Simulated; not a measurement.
`FCOBO[SiH3]` + NH₃ → `NBOCF` + silanol  (ligand exchange at a B–O bond)

Program: an electronic-structure code. Geometries: PBE0-D4/def2-TZVP. ΔE: electronic, gas phase. CCSD(T)/CBS is the MP2 limit (def2-TZVPP, def2-QZVPP) plus CCSD(T) − MP2 in def2-TZVPP, frozen cores. This one scheme is used for every species. Functionals use def2-TZVPP. B3LYP here is the variant with VWN-RPA as its local correlation; programs differ in this. One conformer a species, not always the lowest.

`FCOBO[SiH3]`:

Cartesian coordinates in Å:
```
F 1.287 -2.569 -0.240
C 1.630 -1.397 0.378
O 0.573 -0.513 0.302
B 0.489 0.392 -0.723
O -0.602 1.177 -0.804
Si -1.972 1.235 0.131
H 2.519 -1.005 -0.126
H 1.823 -1.618 1.430
H 1.379 0.494 -1.518
H -2.837 2.278 -0.465
H -2.666 -0.076 0.110
H -1.624 1.602 1.526
```

NH₃:

```xyz
4

N     0.228   -0.142    0.086
H     0.396    0.344   -0.786
H    -0.563   -0.757   -0.063
H    -0.061    0.554    0.763
```

`NBOCF`:

Cartesian coordinates in Å:
```
N 0.768 -0.196 -1.831
B 0.480 0.225 -0.536
O -0.338 -0.564 0.244
C -0.742 -0.126 1.480
F -1.905 0.597 1.363
H 1.369 0.321 -2.445
H 0.379 -1.033 -2.230
H 0.946 1.238 -0.095
H 0.002 0.532 1.943
H -0.959 -0.994 2.107
```

`O[SiH3]`:

```xyz
6

O    -0.900    0.910   -0.075
Si    0.131   -0.372    0.035
H    -0.519    1.783   -0.169
H     0.985   -0.495   -1.178
H    -0.726   -1.571    0.171
H     1.029   -0.255    1.217
```

```csv
level,ΔE (kcal/mol),difference from CCSD(T)/CBS
PBE-D4,3.1,-1.9
r2SCAN-D4,4.2,-0.8
PBE0-D4,3.5,-1.5
B3LYP-D4,4.6,-0.4
ωB97X-V,4.4,-0.6
ωB97M-V,4.2,-0.8
B2PLYP,4.2,-0.8
PBE,2.5,-2.5
r2SCAN,4.0,-1.0
PBE0,2.9,-2.1
B3LYP,3.6,-1.4
HF/def2-TZVPP,5.9,0.9
MP2/def2-TZVPP,4.6,-0.4
SCS-MP2/def2-TZVPP,4.9,-0.1
CCSD/def2-TZVPP,5.1,0.1
CCSD(T)/def2-TZVPP,5.1,0.1
HF/def2-QZVPP,6.1,1.1
MP2/def2-QZVPP,4.7,-0.3
SCS-MP2/def2-QZVPP,5.0,0.0
HF/CBS(def2),6.2,1.2
MP2/CBS(def2),4.6,-0.4
CCSD/CBS(def2),5.0,0.0
CCSD(T)/CBS,5.0,0
```

Largest T1 diagnostic among the species: 0.013.

In def2-TZVPP, CCSD(T) changes the Hartree–Fock value by −0.8 kcal/mol (the triples alone add −0.0 kcal/mol) and MP2 changes it by −1.3 kcal/mol. The D4 term adds +1.0 kcal/mol with B3LYP and +0.6 kcal/mol with PBE0; it sums over pairs of atoms, weighted by their polarisabilities, and B3LYP, whose exchange is more repulsive, gets the larger term.

CCSD(T)/CBS has its own doubt, a few kJ/mol and more with outer-core shells, so smaller differences from it don't rank the levels.

Wall times of runs on species here (4 to 12 atoms): PBE0-D4/def2-TZVPP single point (4 runs), 0.46 to 3.6 s each on 2 to 4 threads; B3LYP-D4/def2-TZVPP single point (4 runs), 0.83 to 6 s each on 2 to 4 threads; B97M-V/def2-TZVPP single point (3 runs), 1.2 to 5.5 s each on 2 to 4 threads; CCSD(T)/def2-QZVPP single point, 10 s on 2 threads; MP2/def2-QZVPP single point (3 runs), 4.3 to 29 s each on 2 to 4 threads; CCSD(T)/def2-TZVPP single point (4 runs), 1.6 s to 5.8 min each on 2 to 4 threads. They ran on various AMD EPYC and Arm Neoverse processors (where recorded). Some hosts were shared, and the program was a development build.
